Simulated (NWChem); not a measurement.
```json
[
 {"": "A", "SMILES": "[HfH4]", "formula": "HfH4", "geometry optimised at": "PBE-D3(BJ)/def2-SVP"},
 {"": "B", "SMILES": "[SiH3][Pb][SiH3]", "formula": "PbSi2H6, singlet", "geometry optimised at": "PBE-D3(BJ)/def2-SVP"},
 {"": "C", "SMILES": "O=CO[Si@@H](O)Cl", "formula": "CH3ClO3Si", "geometry optimised at": "PBE0/def2-SVP"},
 {"": "D", "SMILES": "[Ge]([NH2])[F]", "formula": "GeNH2F, singlet", "geometry optimised at": "PBE0/def2-SVP"}
]
```

Problem. Rank by dipole moment, lowest first, as NWChem gives it at B3LYP/def2-SVP; def2 core potentials past Kr. Flexible species stand in one conformer each, which need not be the lowest.

Solution. A (0.00 D), C (1.65 D), B (2.25 D), D (2.59 D)
